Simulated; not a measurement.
Es I, 99 electrons, occupied as [Rn] 5f11 7s2 (the NIST ground configuration). Calculated with a radial shooting solver on a logarithmic mesh with Libxc functionals: scalar-relativistic Kohn-Sham, PBE, spin-polarised, spherical densities, point nucleus; open shells are filled with parallel spins first (spin-orbit coupling, left out, can overturn this in heavy ions).

Normalised radial functions P(r) = r R(r), r in bohr:

```
   r/bohr * 6s down, o 7s down, + 7p down (the largest magnitude, 1.06, reaches the edge; | marks zero, & curves that meet)
 0.001404                             +o *
 0.001965                             +o *
 0.002772                             +o *
 0.003879                             +o  *
 0.005428                             +o  *
 0.007656                             +o *
  0.01071                             &*
  0.01499                            *o+
  0.02098                         *  o|+
  0.02959                        *   o|+
  0.04141                         *  o|+
  0.05795                             &*
  0.08174                            +| o    *
   0.1144                            +| o   *
   0.1601                         *  o+
   0.2258                  *       o  | +
   0.3159                             &+
   0.4421                           + |   o          *
   0.6236                           + |o   *
   0.8727          *             o    | +
    1.221  *                     o    |   +
    1.723            *                | +o
     2.41                       *  +  |           o
    3.373                     +      *|             o
    4.758                  +          *          o
    6.658                   +         *    o
    9.316                       +     * o
    13.14                          +  &
    18.39                            +&
```

6s down: eigenvalue -57.308 eV, 5 radial nodes at r = 0.0133, 0.0560, 0.144, 0.316, 0.674 bohr, <r> = 1.28 bohr, 90 % of the charge inside 1.82 bohr. 7s down: eigenvalue -3.940 eV, 6 radial nodes at r = 0.0133, 0.0560, 0.144, 0.314, 0.658, 1.54 bohr, <r> = 3.93 bohr, 90 % of the charge inside 5.85 bohr. 7p down (empty): eigenvalue -0.840 eV, 5 radial nodes at r = 0.0539, 0.153, 0.347, 0.762, 2.04 bohr, <r> = 6.46 bohr, 90 % of the charge inside 9.89 bohr.

Time and hardware: the calculation behind this took 0.57 s of wall time on one thread (processor not recorded).
